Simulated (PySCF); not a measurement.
ClO (SMILES [O]Cl), doublet, at a GFN2-xTB geometry; PBE/6-31G, ddCOSMO(toluene) run with PySCF.

Here is a job for PySCF.
```python
from pyscf import gto, scf, dft, solvent

mol = gto.M(
    atom='''
Cl   -0.00000000   -0.00000000   -0.49281646
O     0.00000000    0.00000000    1.04723499
''',
    basis='6-31g',
    spin=1,
    verbose=4,
)

mf = dft.UKS(mol)
mf.xc = 'pbe'
mf = mf.ddCOSMO()
mf.with_solvent.eps = 2.3741
mf.kernel()
mf.analyze()
```

### Question
Write the output that PySCF gives for this input, abridged.

### Answer

```
PySCF version 2.14.0

[INPUT] verbose = 4
[INPUT] num. atoms = 2
[INPUT] num. electrons = 25
[INPUT] charge = 0
[INPUT] spin (= nelec alpha-beta = 2S) = 1
[INPUT] symmetry False subgroup None
[INPUT] Mole.unit = angstrom
[INPUT] Symbol           X                Y                Z      unit          X                Y                Z       unit  Magmom
[...]
nuclear repulsion = 46.7309716731347
number of shells = 12
number of NR pGTOs = 68
number of NR cGTOs = 22
basis = 6-31g
ecp = {}

******** <class 'pyscf.solvent._attach_solvent.ddCOSMOUKS'> ********
method = ddCOSMOUKS
initial guess = minao
damping factor = 0
level_shift factor = 0
DIIS = <class 'pyscf.scf.diis.CDIIS'>
diis_start_cycle = 1
diis_space = 8
diis_damp = 0
SCF conv_tol = 1e-09
SCF conv_tol_grad = None
SCF max_cycles = 50
direct_scf = True
direct_scf_tol = 1e-13
number electrons alpha = 13  beta = 12
XC library pyscf.dft.libxc version 7.1.2
    S. Lehtola, C. Steigemann, M. J. T. Oliveira, and M. A. L. Marques,  SoftwareX 7, 1–5 (2018)
XC functionals = pbe
    J. P. Perdew, K. Burke, and M. Ernzerhof,  Phys. Rev. Lett. 77, 3865 (1996)
    J. P. Perdew, K. Burke, and M. Ernzerhof,  Phys. Rev. Lett. 78, 1396 (1997)
    J. P. Perdew, K. Burke, and M. Ernzerhof,  Phys. Rev. Lett. 77, 3865 (1996)
    J. P. Perdew, K. Burke, and M. Ernzerhof,  Phys. Rev. Lett. 78, 1396 (1997)
radial grids:
    Treutler-Ahlrichs [JCP 102, 346 (1995); DOI:10.1063/1.469408] (M4) radial grids

becke partition: Becke, JCP 88, 2547 (1988); DOI:10.1063/1.454033
pruning grids: <function nwchem_prune>
grids dens level: 3
symmetrized grids: False
atomic radii adjust function: <function treutler_atomic_radii_adjust>
small_rho_cutoff = 0
******** <class 'pyscf.solvent.ddcosmo.ddCOSMO'> ********
lebedev_order = 17 (110 grids per sphere)
lmax = 6
eta = 0.1
eps = 2.3741
frozen = False
equilibrium_solvation = False
radial grids:
    Treutler-Ahlrichs [JCP 102, 346 (1995); DOI:10.1063/1.469408] (M4) radial grids

becke partition: Becke, JCP 88, 2547 (1988); DOI:10.1063/1.454033
pruning grids: <function nwchem_prune>
grids dens level: 3
symmetrized grids: False
atomic radii adjust function: <function treutler_atomic_radii_adjust>
Set gradient conv threshold to 3.16228e-05
tot grids = 32968
tot grids = 32962
ddCOSMO E_diel = -3.99692387215585e-05
Solvent Energy = -3.99692387215585e-05
init E= -535.269087720114

ddCOSMO E_diel = -0.0110403705086235
Solvent Energy = -0.0110403705086235
cycle= 1 E= -534.841732200444  delta_E= 0.427  |g|= 0.47  |ddm|= 1.38

ddCOSMO E_diel = -0.0081528891768072
Solvent Energy = -0.0081528891768072
cycle= 2 E= -534.446084841361  delta_E= 0.396  |g|= 0.984  |ddm|= 1.72
ddCOSMO E_diel = -0.00113806460332249
Solvent Energy = -0.00113806460332249
cycle= 3 E= -534.948457717975  delta_E= -0.502  |g|= 0.0755  |ddm|= 0.996
ddCOSMO E_diel = -0.0013737649326233
Solvent Energy = -0.0013737649326233
cycle= 4 E= -534.950689590713  delta_E= -0.00223  |g|= 0.0249  |ddm|= 0.0624
ddCOSMO E_diel = -0.00163684539998994
Solvent Energy = -0.00163684539998994
cycle= 5 E= -534.951042655259  delta_E= -0.000353  |g|= 0.00443  |ddm|= 0.0377
ddCOSMO E_diel = -0.00161340359307207
Solvent Energy = -0.00161340359307207
cycle= 6 E= -534.951054813049  delta_E= -1.22e-05  |g|= 0.000232  |ddm|= 0.00709
ddCOSMO E_diel = -0.0016120306952763
Solvent Energy = -0.0016120306952763
cycle= 7 E= -534.951054856731  delta_E= -4.37e-08  |g|= 0.000107  |ddm|= 0.000534
ddCOSMO E_diel = -0.00161337410992308
Solvent Energy = -0.00161337410992308
cycle= 8 E= -534.951054863961  delta_E= -7.23e-09  |g|= 2.52e-05  |ddm|= 0.00018
ddCOSMO E_diel = -0.00161312447746767
Solvent Energy = -0.00161312447746767
cycle= 9 E= -534.951054864324  delta_E= -3.63e-10  |g|= 1.53e-06  |ddm|= 2.82e-05
ddCOSMO E_diel = -0.00161307935597697
Solvent Energy = -0.00161307935597697
Extra cycle  E= -534.951054864325  delta_E= -5.68e-13  |g|= 2.23e-06  |ddm|= 7.94e-06
converged SCF energy = -534.951054864325  <S^2> = 0.75089765  2S+1 = 2.0008974
**** SCF Summaries ****
Total Energy =                        -534.951054864324874
Nuclear Repulsion Energy =              46.730971673134697
One-electron Energy =                 -830.648411181796519
Two-electron Energy =                  248.967997723692861
Two-electron Coulomb Energy =          285.513087058204349
DFT Exchange-Correlation Energy =      -36.545089334511495
**** MO energy ****
                             alpha | beta                alpha | beta
[...]
To work with the spin densities directly, `use mulliken_meta_spin()` only printing them here.

 ** Mulliken spin pop alpha/beta on meta-lowdin orthogonal AOs **
 ** Mulliken Spin Density (per AO)  **
spin_pop of  0 Cl 1s        0.00000
spin_pop of  0 Cl 2s       -0.00000
spin_pop of  0 Cl 3s        0.00202
spin_pop of  0 Cl 4s       -0.00001
spin_pop of  0 Cl 2px       0.00002
spin_pop of  0 Cl 2py       0.00000
spin_pop of  0 Cl 2pz      -0.00000
spin_pop of  0 Cl 3px       0.28169
spin_pop of  0 Cl 3py       0.01358
spin_pop of  0 Cl 3pz      -0.01852
spin_pop of  0 Cl 4px       0.00068
spin_pop of  0 Cl 4py       0.00016
spin_pop of  0 Cl 4pz      -0.00007
spin_pop of  1 O 1s       -0.00000
spin_pop of  1 O 2s        0.00327
spin_pop of  1 O 3s       -0.00046
spin_pop of  1 O 2px       0.67086
spin_pop of  1 O 2py       0.03283
spin_pop of  1 O 2pz       0.01354
spin_pop of  1 O 3px       0.00047
spin_pop of  1 O 3py      -0.00029
spin_pop of  1 O 3pz       0.00023
 ** Mulliken Spin Density (per atom)  **
spin density of  0 Cl =      0.27955
spin density of  1 O =      0.72045
 ** Mulliken pop alpha/beta on meta-lowdin orthogonal AOs **
 ** Mulliken pop       alpha | beta **
[...]
In total            13.00000 | 12.00000
 ** Mulliken atomic charges   ( Nelec_alpha | Nelec_beta ) **
charge of  0Cl =      0.36716  (     8.45619      8.17665 )
charge of  1O =     -0.36716  (     4.54381      3.82335 )
Dipole moment(X, Y, Z, Debye):  0.00000,  0.00000, -1.74346
```
